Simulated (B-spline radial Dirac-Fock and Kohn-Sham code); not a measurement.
# Es⁶²⁺: eigenvalues, ΔSCF and the reference

System: the Es⁶²⁺ ion in the configuration [Kr] 4d1.

The density-functional columns are spherical, spin-unpolarised Dirac-Kohn-Sham results without Breit or QED terms: −ε is minus the orbital energy of the initial state and ΔSCF the difference of two total energies. The reference in the last column comes from Dirac-Fock ΔSCF + Breit + QED. All numbers are from a B-spline atomic structure program, in eV; a selection of levels is shown. For the 1s level of heavy atoms much of the gap between ΔSCF and the reference is the Breit and QED part, -960.1 eV here; for other levels the error of the functional can be larger.

```csv
level,LDA −ε,LDA ΔSCF,Dirac-Fock
1s,142215.5,143131.8,142166.2
2s,30327.7,30538.6,30545.7
2p1/2,29496.8,29764.5,29626.3
2p3/2,23944.4,24151.2,24134.2
3s,10437.4,10523.0,10585.4
3p1/2,10062.0,10153.6,10179.6
3p3/2,8715.1,8795.0,8833.0
3d3/2,8140.0,8232.8,8224.9
3d5/2,7875.5,7964.6,7964.5
4s,4967.1,5011.5,5023.5
4p1/2,4797.9,4843.3,4828.7
4p3/2,4339.1,4380.1,4375.2
4d,4031.1,4073.6,4067.2
```

Values without a named source are computed, but for edge energies of neutral atoms, which are taken from tables.
